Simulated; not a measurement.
Reactions of `FC([SiH3])Cl`.

Program: an electronic-structure code. Geometries: PBE0-D4/def2-TZVP. ΔE: electronic, gas phase. CCSD(T)/CBS is the MP2 limit (def2-TZVPP, def2-QZVPP) plus CCSD(T) − MP2 in def2-TZVPP, frozen cores. This one scheme is used for every species. Elements past krypton have def2 core potentials. For Br, Sb, Se, Te outer-core shells are correlated without core-valence functions, which leaves a few kJ/mol of doubt a bond. Scalar relativity is left out up to krypton. Each species was taken in one conformer, which may not be the lowest.

**Question.** Order these by ΔE at CCSD(T)/CBS, lowest first. (Estimate.)
A. `FC([SiH3])Cl` + `NN[SiH3]` → `NN([SiH3])[SiH3]` + `FCCl`
B. `FC([SiH3])Cl` + H–F → `FC(F)[SiH3]` + HCl
C. `FC([SiH3])Cl` + H₂Te → `FC(Cl)[TeH]` + SiH₄
D. `FC([SiH3])Cl` + `NB[SeH]` → `[SiH3]NB[SeH]` + `FCCl`
E. `FC([SiH3])Cl` + `[F][SbH][F]` → `[F][SbH][SiH3]` + `FC(F)Cl`
F. `FC([SiH3])Cl` + `[OH][Al]([OH])[SH]` → `[OH][Al]([SH])[O][SiH3]` + `FCCl`
G. `FC([SiH3])Cl` + `O[Si]Br` → `[SiH3]O[Si]Br` + `FCCl`
H. `FC([SiH3])Cl` + H₂ → `FCCl` + SiH₄

**Answer.** F (-31.6 kcal/mol), G (-28.6 kcal/mol), A (-18.3 kcal/mol), D (-15.5 kcal/mol), H (-9.9 kcal/mol), B (+2.7 kcal/mol), C (+6.8 kcal/mol), E (+15.3 kcal/mol).

Largest T1 diagnostic: 0.015, for `[F][SbH][F]`.

Wall times of runs on species here (2 to 12 atoms): PBE0-D4/def2-TZVPP single point (20 runs), 0.05 to 9.6 s each; PBE0-D4/def2-TZVP vibrational analysis (18 runs), 0.15 s to 2.8 min each. They ran on 2 to 4 threads of various AMD EPYC, Arm Neoverse and Intel Xeon processors (where recorded). Some hosts were shared with other jobs. The program was a development build.
